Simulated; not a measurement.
The actinium ion Ac58+, configuration [Ar] 3d10 4s2 4p1.

All-electron calculation, scalar-relativistic Kohn-Sham, SCAN, spin-polarised, spherical densities, finite nucleus; open shells are filled with parallel spins first (spin-orbit coupling, left out, can overturn this in heavy ions); meta-GGA in the generalised Kohn-Sham scheme; Fermi nuclear charge, rms radius 5.6697 fm. Program: a radial shooting solver on a logarithmic mesh with Libxc functionals.

Energy parts (eV):
part                       energy
total                  -624114.06
kinetic                 734658.51
electron-nucleus      -1453665.01
Hartree                 103388.85
exchange-correlation     -8496.41

Orbitals (lengths in bohr, moments of r in powers of bohr):
| orbital | occ. | eigenvalue (eV) | <r^2> |
|---|---|---|---|
| 1s up | 1 | -110550.2 | 0.0002872 |
| 1s down | 1 | -110548.6 | 0.0002872 |
| 2s up | 1 | -23193.74 | 0.004290 |
| 2s down | 1 | -23192.86 | 0.004290 |
| 2p up | 3 | -20029.31 | 0.003769 |
| 2p down | 3 | -20027.90 | 0.003769 |
| 3s up | 1 | -8167.818 | 0.02657 |
| 3s down | 1 | -8166.614 | 0.02657 |
| 3p up | 3 | -7267.122 | 0.02781 |
| 3p down | 3 | -7265.540 | 0.02780 |
| 3d up | 5 | -6478.567 | 0.02278 |
| 3d down | 5 | -6476.683 | 0.02276 |
| 4s up | 1 | -4013.418 | 0.1020 |
| 4s down | 1 | -4002.073 | 0.1020 |
| 4p up | 1 | -3672.355 | 0.1103 |

The highest occupied level is 4p up at -3672.4 eV. For comparison, the ionisation energy in NIST's Atomic Spectra Database is 3893 eV (theoretical). In exact Kohn-Sham theory the highest level is minus the ionisation energy, but local and semilocal functionals leave it too shallow, through self-interaction and a potential that decays too fast; potentials with the right tail come closer.

Empty levels of this run are not shown, since the potential may be unsettled where no density lies.

The run behind this needed 0.39 s of wall time on one thread (processor not recorded).
